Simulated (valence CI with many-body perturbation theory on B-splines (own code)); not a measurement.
**Basis-set convergence for Th LI**

Computed by valence CI with perturbative core correlation (CI+MBPT): four valence electrons over a frozen Dirac-Fock core [Kr], a basis of 7 s, 7 p, 8 d, 6 f, 4 g, 1 h functions for each j, with the one-electron correlation potential Σ1, the two-electron term Σ2, the three-electron term Σ3, Breit, model QED; selected CI, second order for the rest, scaled by the run's own slope (own B-spline code, finite nucleus).

No measured spectrum was set against this ion. As an estimate, large intervals hold to a few tenths of a per cent, small ones and those within an open d or f shell to about a per cent. The list stops below the first excitations out of the core. Only levels of the ground parity were solved; by the run's estimate the other parity begins above the list, which can be wrong where configurations are misplaced.

The reference run has the lowest level (4d3/2^4) J=0 and an ionisation energy of 2865.64 eV. Its largest variational space holds 18417 state functions.

Levels are named by their leading jj configuration (3d3/2^4 stands for four electrons in 3d with j = 3/2), which in mixed levels can hold well under half, so a name can repeat and another be missing. Letters in brackets count levels of one name in rising energy.

Changed runs:
A. basis 6 s, 6 p, 5 d, 5 f, 1 g
B. basis 5 s, 5 p, 4 d, 4 f

Excitation energies of the reference run in cm⁻¹, and shifts in cm⁻¹:

```tsv
Level	Reference	A	B
(4d3/2^3 4d5/2) J=1	379324	-255	-527
(4d3/2^3 4d5/2) J=4	432459	-26	+241
(4d3/2^3 4d5/2) J=2	444855	-96	+363
(4d3/2^3 4d5/2) J=3	457376	-64	+468
(4d3/2^2 4d5/2^2) J=2 [a]	794767	-307	-372
(4d3/2^2 4d5/2^2) J=0 [a]	795605	-290	-658
(4d3/2^2 4d5/2^2) J=4 [a]	810689	-251	-298
(4d3/2^2 4d5/2^2) J=3 [a]	816027	-296	-253
(4d3/2^2 4d5/2^2) J=5	834372	-149	+132
(4d3/2^2 4d5/2^2) J=6	849620	-55	+402
(4d3/2^2 4d5/2^2) J=1	853405	-152	+369
(4d3/2^2 4d5/2^2) J=3 [b]	864980	-86	+615
Ionisation energy (eV)	2865.64	-0.07	-0.15
```

Run times: 3 timed runs behind this took 26 to 41 s of wall time each, on one thread of Arm Neoverse V2. The hosts were shared, so the times are rough.
